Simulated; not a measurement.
Reactions of CH₃BFN, SMILES `BN=CF`.

Program: an electronic-structure code. Geometries: PBE0-D4/def2-TZVP. ΔE: electronic, gas phase. CCSD(T)/CBS adds triple-zeta CCSD(T) − MP2 to the extrapolated MP2 energy (def2 sets, frozen cores). This one scheme is used for every species. DFT in def2-TZVPP. For Se outer-core shells are correlated without core-valence functions, which leaves a few kJ/mol of doubt a bond. Scalar relativity is left out up to krypton. Each species was taken in one conformer, which may not be the lowest.

| reaction | ωB97X-V (eV) | B2PLYP (eV) |
| --- | --- | --- |
| `BN=CF` + CH₄ → `BN=CC` + H–F | -0.03 | -0.06 |
| `BN=CF` + `O[SiH2]F` → `BO[SiH2]F` + `N=CF` | -0.22 | -0.18 |
| `BN=CF` + `BNC` → `BN(B)C` + `N=CF` | 0.17 | 0.23 |
| `BN=CF` + `CC(O)[SiH3]` → `BOC(C)[SiH3]` + `N=CF` | -0.41 | -0.38 |
| `BN=CF` + `CCCO` → `BOCCC` + `N=CF` | -0.42 | -0.39 |
| `BN=CF` + `C[SeH]` → `B[Se]C` + `N=CF` | 0.17 | 0.20 |
| `BN=CF` + `CC(=O)O` → `BOC(C)=O` + `N=CF` | 0.05 | 0.09 |

Task: Give the CCSD(T)/CBS values in the same order. (An estimate is asked.)

Result: the program gave: -0.22, -0.24, 0.12, -0.43, -0.44, 0.07, 0.01 eV.

Largest T1 diagnostic: 0.015, for `BOC(C)=O`.

Wall times of runs on species here (2 to 14 atoms): PBE0-D4/def2-TZVPP single point (17 runs), 0.15 to 4 s each; PBE0-D4/def2-TZVP vibrational analysis (15 runs), 1.2 s to 3.3 min each. They ran on 2 to 4 threads of various AMD EPYC, Arm Neoverse and Intel Xeon processors (where recorded). Some hosts were shared, so the times are rough. The program was a development build.
